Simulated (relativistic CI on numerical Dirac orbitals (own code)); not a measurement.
Calculated at this level of theory: Dirac-Coulomb-Breit CI, orbitals from a KLI potential per configuration, a model potential for QED, unscaled Slater integrals (own radial code, finite nucleus).

The strongest absorption lines from the ground level of an ion, among the configurations computed and to levels below about 442 eV (vacuum wavelength in Å, gf): 37.475 (1.9), 49.925 (6), 50.446 (2.9), 53.263 (3.1), 67.311 (6.2), 69.124 (2.7), 78.938 (3.5), 80.889 (2.1).

**Question.** Which ion is it?
A. Es²⁸⁺
B. Cm²⁷⁺
C. No³³⁺
D. Es³⁰⁺

**Answer.** D. Es³⁰⁺ has 69 electrons and the ground level 5s2 5p6 5d 2D_3/2; the strongest line goes to 5s2 5p6 5f 2F°_5/2. The pattern of lines fixes the number of electrons, and along that sequence the line energies rise steadily with the charge (about as its square where n changes within one kind of shell, about linearly where n is kept but much faster in heavy ions where fine structure, which grows about as Z⁴, sets the gap, and irregularly where shells cross), which fixes Z. Configurations outside the model, such as inner-shell arrays, can give stronger lines. At this charge energies of transitions that change n are usually good to better than 1 %, and those within a shell (Δn = 0) to a few per cent.

LS names give the leading component of a level, which can be under half, so a name can repeat, a term be missing and a line seem to break the LS rules.

Time and hardware: the run behind this needed 1.9 s on one thread of Arm Neoverse V2. The host was shared with other jobs.
